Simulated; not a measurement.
Zn10+, 20 electrons, occupied as [Ne] 3s2 3p5 3d3 (not the ground configuration).

All-electron calculation, scalar-relativistic Kohn-Sham, r2SCAN, spin-polarised, spherical densities, finite nucleus; open shells are filled with parallel spins first; meta-GGA in the generalised Kohn-Sham scheme; Fermi nuclear charge, rms radius 3.9283 fm. Program: a radial shooting solver on a logarithmic mesh with Libxc functionals.

Energy parts (hartree):
| part | energy |
|---|---|
| total | -1754.22526 |
| kinetic | 1783.35138 |
| electron-nucleus | -4020.58290 |
| Hartree | 546.03241 |
| exchange-correlation | -63.02615 |

Orbitals (lengths in bohr, moments of r in powers of bohr; <r^-3> diverges for s and p1/2; r(max) is where P^2 peaks):
orbital  occ.  eigenvalue (hartree)   r(max)  <r^-3>
1s up       1             -361.4831  0.03292       -
1s down     1             -361.4420  0.03292       -
2s up       1             -53.43045   0.1890       -
2s down     1             -53.24448   0.1889       -
2p up       3             -47.65074   0.1521   796.1
2p down     3             -47.48471   0.1520   799.2
3s up       1             -14.14773   0.5631       -
3s down     1             -13.74713   0.5658       -
3p up       3             -12.32895   0.5580   134.0
3p down     2             -11.92361   0.5614   130.1
3d up       3              -9.45624   0.4904   16.86
3d down     0              -9.03497   0.4927   16.66

The highest occupied level is 3d up at -257.32 eV. The spin density at the nucleus is -0.436 e/bohr^3 (1s -1.694, 2s -4.717, 3s 5.975). The electron density at the nucleus is 2.538e+04 e/bohr^3 (large components only). Spin moment in Bohr magnetons: 4. Summed over all electrons, <r^2> = 4.886 bohr^2, which gives a Langevin (diamagnetic) susceptibility term of -3.87 x 10^-6 cm^3/mol.

Timing: the calculation behind this took 0.09 s on one thread (processor not recorded).
